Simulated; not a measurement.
Results of a calculation; reference values are marked as such.
Species: the berkelium ion Bk2+. Configuration: [Xe] 4f14 5d10 5f9 6p6 7s2 (not the ground configuration).

Level of theory: Dirac Kohn-Sham, exchange-only B88, spin-unpolarised, spherical densities, point nucleus; open shells are shared between the two j in proportion to 2j + 1 (a radial shooting solver on a logarithmic mesh with Libxc functionals).

Energy parts (eV):
part                   energy
total              -876762.93
kinetic            1112114.24
electron-nucleus  -2296646.53
Hartree             322037.92
exchange            -14268.56

Orbitals (lengths in bohr, moments of r in powers of bohr):
orbital     occ.  eigenvalue (eV)      <r^2>  small-component weight
1s1/2          2        -132046.1  0.0002239                1.45e-01
2s1/2          2        -25186.80   0.003270                3.45e-02
2p1/2          2        -24317.39   0.002228                3.46e-02
2p3/2          4        -19313.47   0.003388                2.86e-02
3s1/2          2        -6480.611    0.02121                1.19e-02
3p1/2          2        -6087.475    0.01897                1.19e-02
3p3/2          4        -4918.290    0.02503                1.01e-02
3d3/2          4        -4313.228    0.01865                9.99e-03
3d5/2          6        -4083.836    0.02024                9.56e-03
4s1/2          2        -1718.143    0.09731                4.42e-03
4p1/2          2        -1538.682    0.09648                4.31e-03
4p3/2          4        -1225.767     0.1228                3.62e-03
4d3/2          4        -945.5902     0.1205                3.41e-03
4d5/2          6        -889.2480     0.1286                3.25e-03
4f5/2          6        -520.1217     0.1186                2.91e-03
4f7/2          8        -504.7952     0.1224                2.84e-03
5s1/2          2        -407.9256     0.4044                1.50e-03
5p1/2          2        -335.6157     0.4344                1.39e-03
5p3/2          4        -256.8711     0.5535                1.14e-03
5d3/2          4        -151.9272     0.6792                9.33e-04
5d5/2          6        -140.2137     0.7285                8.77e-04
5f5/2    3.85714         -27.3946      1.558                4.61e-04
5f7/2    5.14286         -25.8014      1.646                4.41e-04
6s1/2          0         -77.0466      1.911                3.74e-04
6p1/2          2         -55.2627      2.346                3.05e-04
6p3/2          4         -41.8835      3.155                2.27e-04
6d3/2          0         -17.9213      6.268                1.13e-04
6d5/2          0         -16.8757      6.852                1.03e-04
7s1/2          2         -17.8135      10.87                6.85e-05
7p1/2          0         -13.0638      15.03                4.98e-05
7p3/2          0         -11.1697      19.34                4.01e-05

The highest occupied level is 7s1/2 at -17.813 eV. The configuration is held as typed, so some empty levels lie below it. The density falls to 0.001 e/bohr^3 at r = 4.52 bohr.

Run on one thread of a shared host, so times are rough (Intel(R) Xeon(R) Platinum 8375C CPU @ 2.90GHz): 0.21 s of CPU time, 0.21 s wall, 14 iterations on 2626 mesh points.
